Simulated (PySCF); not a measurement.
Isomers of C7H6FNSi.

All values: PBE0/pcSseg-1 (PySCF) at GFN2-xTB geometries, gas phase, one conformer each.

**Question.** Rank by HOMO–LUMO gap, lowest first.
A. `[CH:1]#[C:2][C@H:3]([F:4])[CH2:5][C:6]#[C:7][SiH2:8][C:9]#[N:10]` with C2–C3–C5–C6 -64°
B. `[N:1]#[C:2][SiH2:3]/[CH:4]=[C:5]1[CH:6]=[CH:7][C:8]\1=[CH:9]/[F:10]` with C2–Si3–C4–C5 -11°
C. `[CH2:1]=[CH:2][SiH2:3]/[C:4]([F:5])=[CH:6]/[C:7]#[C:8][C:9]#[N:10]` with C1–C2–Si3–C4 -130°, C2–Si3–C4–F5 -163°
D. `N#C/C=C1C=C/C(=C/F)[SiH2]\1`
E. `[N:1]#[C:2][C:3]#[C:4][C@@H:5]1[CH:6]=[CH:7][C@@H:8]([F:9])[SiH2:10]1` with C4–C5–C6–C7 -113°, C6–C7–C8–F9 -129°, C7–C8–Si10–C5 10°, C4–C5–Si10–C8 109°
F. `N#CCC#C[Si@@H]1C=C(F)C1`

**Answer.** D (4.43 eV), C (5.27 eV), B (5.49 eV), E (6.55 eV), F (6.97 eV), A (7.55 eV).

**Question.** Rank by HOMO energy, highest first.
A. `[CH:1]#[C:2][C@H:3]([F:4])[CH2:5][C:6]#[C:7][SiH2:8][C:9]#[N:10]` with C2–C3–C5–C6 -64°
B. `[N:1]#[C:2][C:3]#[C:4][C@@H:5]1[CH:6]=[CH:7][C@H:8]([F:9])[SiH2:10]1` with C4–C5–C6–C7 -133°, C6–C7–C8–F9 132°, C7–C8–Si10–C5 -13°, C4–C5–Si10–C8 134°
C. `[N:1]#[C:2][SiH2:3]/[CH:4]=[C:5]1[CH:6]=[CH:7][C:8]/1=[CH:9]\[F:10]` with C2–Si3–C4–C5 58°
D. `[N:1]#[C:2][SiH2:3]/[CH:4]=[C:5]1[CH:6]=[CH:7][C:8]/1=[CH:9]/[F:10]` with C2–Si3–C4–C5 178°
E. `[N:1]#[C:2][C:3]#[C:4][C@@H:5]1[CH:6]=[CH:7][C@@H:8]([F:9])[SiH2:10]1` with C4–C5–C6–C7 -113°, C6–C7–C8–F9 -129°, C7–C8–Si10–C5 10°, C4–C5–Si10–C8 109°
F. `N#C/C=C1C=C/C(=C/F)[SiH2]\1`

**Answer.** F (-6.80 eV), C (-7.12 eV), D (-7.25 eV), E (-7.88 eV), B (-8.00 eV), A (-8.37 eV).

**Question.** Rank by the lowest IAO charge on any atom, highest value first.
A. `[N:1]#[C:2][SiH2:3]/[CH:4]=[C:5]1[CH:6]=[CH:7][C:8]/1=[CH:9]\[F:10]` with C2–Si3–C4–C5 58°
B. `[N:1]#[C:2][SiH2:3]/[CH:4]=[C:5]1[CH:6]=[CH:7][C:8]/1=[CH:9]/[F:10]` with C2–Si3–C4–C5 178°
C. `N#C/C=C1C=C/C(=C\F)[SiH2]/1`
D. `[CH:1]#[C:2][C@H:3]([F:4])[CH2:5][C:6]#[C:7][SiH2:8][C:9]#[N:10]` with C2–C3–C5–C6 -64°
E. `[CH2:1]=[CH:2][SiH2:3]/[C:4]([F:5])=[CH:6]/[C:7]#[C:8][C:9]#[N:10]` with C1–C2–Si3–C4 -130°, C2–Si3–C4–F5 -163°
F. `[N:1]#[C:2][C:3]#[C:4][C@@H:5]1[CH:6]=[CH:7][C@@H:8]([F:9])[SiH2:10]1` with C4–C5–C6–C7 -113°, C6–C7–C8–F9 -129°, C7–C8–Si10–C5 10°, C4–C5–Si10–C8 109°

**Answer.** C (-0.331 e), D (-0.371 e), F (-0.398 e), E (-0.434 e), B (-0.463 e), A (-0.484 e).

All values together:

```json
{"SMILES": "C=C[SiH2]/C(F)=C/C#CC#N", "μ (D)": "6.95", "HOMO (eV)": "-7.62", "LUMO (eV)": "-2.35", "lowest IAO charge (e)": "-0.434 (C)", "highest IAO charge (e)": "+0.759 (Si)", "lowest Hirshfeld charge (e)": "-0.189 (N)", "highest Hirshfeld charge (e)": "+0.349 (Si)"}
{"SMILES": "N#C[SiH2]/C=C1C=CC/1=C\\F", "μ (D)": "4.54", "HOMO (eV)": "-7.12", "LUMO (eV)": "-1.79", "lowest IAO charge (e)": "-0.484 (C)", "highest IAO charge (e)": "+0.760 (Si)", "lowest Hirshfeld charge (e)": "-0.197 (N)", "highest Hirshfeld charge (e)": "+0.385 (Si)"}
{"SMILES": "N#C/C=C1C=C/C(=C/F)[SiH2]/1", "μ (D)": "5.34", "HOMO (eV)": "-6.78", "LUMO (eV)": "-2.39", "lowest IAO charge (e)": "-0.322 (C)", "highest IAO charge (e)": "+0.753 (Si)", "lowest Hirshfeld charge (e)": "-0.223 (N)", "highest Hirshfeld charge (e)": "+0.348 (Si)"}
{"SMILES": "N#C[SiH2]/C=C1C=CC/1=C/F", "μ (D)": "6.12", "HOMO (eV)": "-7.25", "LUMO (eV)": "-1.72", "lowest IAO charge (e)": "-0.463 (C)", "highest IAO charge (e)": "+0.770 (Si)", "lowest Hirshfeld charge (e)": "-0.207 (N)", "highest Hirshfeld charge (e)": "+0.370 (Si)"}
{"SMILES": "N#C/C=C1C=C/C(=C\\F)[SiH2]/1", "μ (D)": "3.43", "HOMO (eV)": "-6.82", "LUMO (eV)": "-2.44", "lowest IAO charge (e)": "-0.331 (C)", "highest IAO charge (e)": "+0.756 (Si)", "lowest Hirshfeld charge (e)": "-0.223 (N)", "highest Hirshfeld charge (e)": "+0.351 (Si)"}
{"SMILES": "N#C/C=C1C=C/C(=C/F)[SiH2]\\1", "μ (D)": "4.00", "HOMO (eV)": "-6.80", "LUMO (eV)": "-2.37", "lowest IAO charge (e)": "-0.323 (C)", "highest IAO charge (e)": "+0.755 (Si)", "lowest Hirshfeld charge (e)": "-0.222 (N)", "highest Hirshfeld charge (e)": "+0.351 (Si)"}
{"SMILES": "N#C[SiH2]c1ccc(F)cc1", "μ (D)": "3.59", "HOMO (eV)": "-7.80", "LUMO (eV)": "-1.18", "lowest IAO charge (e)": "-0.292 (C)", "highest IAO charge (e)": "+0.763 (Si)", "lowest Hirshfeld charge (e)": "-0.200 (N)", "highest Hirshfeld charge (e)": "+0.389 (Si)"}
{"SMILES": "N#CC#C[C@@H]1C=C[C@@H](F)[SiH2]1", "μ (D)": "3.97", "HOMO (eV)": "-7.88", "LUMO (eV)": "-1.33", "lowest IAO charge (e)": "-0.398 (C)", "highest IAO charge (e)": "+0.769 (Si)", "lowest Hirshfeld charge (e)": "-0.198 (N)", "highest Hirshfeld charge (e)": "+0.373 (Si)"}
{"SMILES": "C#C[C@H](F)CC#C[SiH2]C#N", "μ (D)": "3.78", "HOMO (eV)": "-8.37", "LUMO (eV)": "-0.82", "lowest IAO charge (e)": "-0.371 (C)", "highest IAO charge (e)": "+0.802 (Si)", "lowest Hirshfeld charge (e)": "-0.195 (N)", "highest Hirshfeld charge (e)": "+0.415 (Si)"}
{"SMILES": "N#CCC#C[Si@@H]1C=C(F)C1", "μ (D)": "2.49", "HOMO (eV)": "-7.76", "LUMO (eV)": "-0.78", "lowest IAO charge (e)": "-0.557 (C)", "highest IAO charge (e)": "+0.934 (Si)", "lowest Hirshfeld charge (e)": "-0.213 (N)", "highest Hirshfeld charge (e)": "+0.393 (Si)"}
{"SMILES": "N#CC#C[C@@H]1C=C[C@H](F)[SiH2]1", "μ (D)": "5.58", "HOMO (eV)": "-8.00", "LUMO (eV)": "-1.40", "lowest IAO charge (e)": "-0.399 (C)", "highest IAO charge (e)": "+0.771 (Si)", "lowest Hirshfeld charge (e)": "-0.197 (N)", "highest Hirshfeld charge (e)": "+0.373 (Si)"}
{"SMILES": "N#C[SiH2]/C=C1C=CC\\1=C/F", "μ (D)": "2.98", "HOMO (eV)": "-7.10", "LUMO (eV)": "-1.61", "lowest IAO charge (e)": "-0.484 (C)", "highest IAO charge (e)": "+0.774 (Si)", "lowest Hirshfeld charge (e)": "-0.193 (N)", "highest Hirshfeld charge (e)": "+0.388 (Si)"}
```

Conformers: `[CH2:1]=[CH:2][SiH2:3]/[C:4]([F:5])=[CH:6]/[C:7]#[C:8][C:9]#[N:10]` with C1–C2–Si3–C4 -130°, C2–Si3–C4–F5 -163°; `[N:1]#[C:2][SiH2:3]/[CH:4]=[C:5]1[CH:6]=[CH:7][C:8]/1=[CH:9]\[F:10]` with C2–Si3–C4–C5 58°; `[N:1]#[C:2][SiH2:3]/[CH:4]=[C:5]1[CH:6]=[CH:7][C:8]/1=[CH:9]/[F:10]` with C2–Si3–C4–C5 178°; `[N:1]#[C:2][SiH2:3][c:4]1[cH:5][cH:6][c:7]([F:8])[cH:9][cH:10]1` with C2–Si3–C4–C5 -74°; `[N:1]#[C:2][C:3]#[C:4][C@@H:5]1[CH:6]=[CH:7][C@@H:8]([F:9])[SiH2:10]1` with C4–C5–C6–C7 -113°, C6–C7–C8–F9 -129°, C7–C8–Si10–C5 10°, C4–C5–Si10–C8 109°; `[CH:1]#[C:2][C@H:3]([F:4])[CH2:5][C:6]#[C:7][SiH2:8][C:9]#[N:10]` with C2–C3–C5–C6 -64°; `[N:1]#[C:2][C:3]#[C:4][C@@H:5]1[CH:6]=[CH:7][C@H:8]([F:9])[SiH2:10]1` with C4–C5–C6–C7 -133°, C6–C7–C8–F9 132°, C7–C8–Si10–C5 -13°, C4–C5–Si10–C8 134°; `[N:1]#[C:2][SiH2:3]/[CH:4]=[C:5]1[CH:6]=[CH:7][C:8]\1=[CH:9]/[F:10]` with C2–Si3–C4–C5 -11°.

Timing: 12 timed runs behind this (PBE0/pcSseg-1 NMR shielding; inputs of 16 atoms) took 50 to 94 s of wall time each (median 72 s), on one thread of various Arm Neoverse and Intel Xeon processors. The hosts were shared with other jobs, which can slow a run.
